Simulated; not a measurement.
Geometry optimisation of C₇H₁₄O, SMILES `C[C@H]1CC[C@@H](O)CC1`.

```yaml
crystal:
  periodic: [false, false, false]
  atoms:
    - {symbol: C, position_ang: [2.250132, 0.109043, 1.121267]}
    - {symbol: C, position_ang: [0.888628, -0.355747, 0.601355]}
    - {symbol: C, position_ang: [-0.265598, 0.485933, 1.175041]}
    - {symbol: C, position_ang: [-1.634959, 0.035328, 0.649103]}
    - {symbol: C, position_ang: [-1.685477, 0.042348, -0.889335]}
    - {symbol: O, position_ang: [-1.675044, 1.369495, -1.411728]}
    - {symbol: C, position_ang: [-0.539162, -0.806590, -1.467870]}
    - {symbol: C, position_ang: [0.827523, -0.353886, -0.936841]}
    - {symbol: H, position_ang: [3.073421, -0.522030, 0.727972]}
    - {symbol: H, position_ang: [2.455798, 1.156177, 0.811459]}
    - {symbol: H, position_ang: [2.296456, 0.074732, 2.229156]}
    - {symbol: H, position_ang: [0.726918, -1.408251, 0.936223]}
    - {symbol: H, position_ang: [-0.095483, 1.556225, 0.906857]}
    - {symbol: H, position_ang: [-0.248490, 0.456029, 2.285160]}
    - {symbol: H, position_ang: [-2.441557, 0.690055, 1.038814]}
    - {symbol: H, position_ang: [-1.848578, -0.994481, 1.011477]}
    - {symbol: H, position_ang: [-2.656389, -0.381630, -1.223296]}
    - {symbol: H, position_ang: [-0.833931, 1.779934, -1.138136]}
    - {symbol: H, position_ang: [-0.706735, -1.871766, -1.194401]}
    - {symbol: H, position_ang: [-0.570792, -0.747307, -2.575397]}
    - {symbol: H, position_ang: [1.635469, -0.991313, -1.354524]}
    - {symbol: H, position_ang: [1.047850, 0.677724, -1.302345]}
basis:
  gaussian: {orbitals: def2-TZVP}
hamiltonian: {xc: pbe0, dispersion: d4}
relax: {f_tol: 0.005, max_steps: 150}
```

```sh
$ dft run in.yaml --threads 2 --pin off --events-out ev --progress --plain --max-ram 22528MiB --backend cuda --devices 0, --max-vram 18GiB
```

Output, abridged:

```
Functional definition: PBE0
mean field -9527.21795814 eV, -350.1188021815 hartree, gradient 1.3e-5 eV, S^2 0.000000; 0 other end points of the search recorded, 0 dependent functions left out
relax step   1: F+E_penalty+E_count = -9527.68049293 eV  Δ(F+E_penalty+E_count) = +0.000e0 eV  max|allowed force component| = 6.357e-1 eV/Å  Δτ_max = 0.0000 Å  (31 SCF iters, accepted)
mean field -9527.29333289 eV, -350.1215721524 hartree, gradient 1.8e-5 eV, S^2 0.000000; 0 other end points of the search recorded, 0 dependent functions left out
relax step   2: F+E_penalty+E_count = -9527.75879148 eV  Δ(F+E_penalty+E_count) = -7.830e-2 eV  max|allowed force component| = 1.981e-1 eV/Å  Δτ_max = 0.0280 Å  (32 SCF iters, accepted)
mean field -9527.30013582 eV, -350.1218221556 hartree, gradient 1.8e-5 eV, S^2 0.000000; 0 other end points of the search recorded, 0 dependent functions left out
relax step   3: F+E_penalty+E_count = -9527.76641964 eV  Δ(F+E_penalty+E_count) = -7.628e-3 eV  max|allowed force component| = 3.287e-2 eV/Å  Δτ_max = 0.0110 Å  (33 SCF iters, accepted)
mean field -9527.30023566 eV, -350.1218258244 hartree, gradient 1.8e-5 eV, S^2 0.000000; 0 other end points of the search recorded, 0 dependent functions left out
relax step   4: F+E_penalty+E_count = -9527.76663419 eV  Δ(F+E_penalty+E_count) = -2.145e-4 eV  max|allowed force component| = 1.247e-2 eV/Å  Δτ_max = 0.0030 Å  (32 SCF iters, accepted)
mean field -9527.30036528 eV, -350.1218305879 hartree, gradient 1.8e-5 eV, S^2 0.000000; 0 other end points of the search recorded, 0 dependent functions left out
relax step   5: F+E_penalty+E_count = -9527.76667322 eV  Δ(F+E_penalty+E_count) = -3.903e-5 eV  max|allowed force component| = 3.147e-3 eV/Å  Δτ_max = 0.0042 Å  (33 SCF iters, accepted)
mean field -9527.30036528 eV, -350.1218305879 hartree, gradient 1.8e-5 eV, S^2 0.000000; 1 other end points of the search recorded, 0 dependent functions left out
Total energy: -9527.76671134 eV, -350.1389684897 hartree
Atom 0 at     2.229909     0.105894     1.112062 Å, force     0.000203     0.000292    -0.000029 eV/Å
Atom 1 at     0.879170    -0.357653     0.597243 Å, force    -0.000197     0.000584    -0.000244 eV/Å
Atom 2 at    -0.258749     0.483704     1.165693 Å, force     0.000170     0.000483     0.001372 eV/Å
Atom 3 at    -1.618169     0.038770     0.643598 Å, force     0.000716    -0.001004    -0.000480 eV/Å
Atom 4 at    -1.671250     0.035889    -0.879329 Å, force    -0.003147     0.001187    -0.002094 eV/Å
Atom 5 at    -1.675758     1.354001    -1.405800 Å, force    -0.000172    -0.001303     0.000502 eV/Å
Atom 6 at    -0.531737    -0.795866    -1.455381 Å, force    -0.000157    -0.000286     0.001279 eV/Å
Atom 7 at     0.824323    -0.348327    -0.926822 Å, force     0.001193    -0.000325    -0.000700 eV/Å
Atom 8 at     3.039961    -0.516757     0.723268 Å, force     0.000098    -0.000092     0.000519 eV/Å
Atom 9 at     2.428080     1.137720     0.804347 Å, force     0.000127    -0.000195     0.000163 eV/Å
Atom 10 at     2.273632     0.071957     2.203839 Å, force     0.000399    -0.000316    -0.000105 eV/Å
Atom 11 at     0.719504    -1.394679     0.926953 Å, force    -0.000100    -0.000021    -0.000065 eV/Å
Atom 12 at    -0.082619     1.538676     0.910624 Å, force     0.000136    -0.000289     0.000051 eV/Å
Atom 13 at    -0.245555     0.442725     2.259328 Å, force     0.000289     0.000281    -0.000347 eV/Å
Atom 14 at    -2.412372     0.685022     1.026649 Å, force     0.000070     0.000135    -0.000080 eV/Å
Atom 15 at    -1.827308    -0.976221     1.001429 Å, force    -0.000389     0.000120     0.000077 eV/Å
Atom 16 at    -2.625554    -0.387422    -1.204948 Å, force     0.000685    -0.000056     0.000345 eV/Å
Atom 17 at    -0.855315     1.784563    -1.151847 Å, force     0.000149     0.000385    -0.000162 eV/Å
Atom 18 at    -0.695505    -1.845707    -1.185182 Å, force    -0.000170    -0.000020    -0.000367 eV/Å
Atom 19 at    -0.562922    -0.735800    -2.546502 Å, force     0.000047     0.000194    -0.000007 eV/Å
Atom 20 at     1.614663    -0.986273    -1.334592 Å, force    -0.000006     0.000467     0.000159 eV/Å
Atom 21 at     1.053569     0.665807    -1.284621 Å, force     0.000056    -0.000220     0.000215 eV/Å
Dipole moment:     0.254852    -0.190754     0.207915 e Å
```

Hardware: 2 threads of an AMD EPYC 7R13 on a shared host and a share of an NVIDIA H100 80 GB. Wall time 11 s, peak host memory 0.98 GiB.
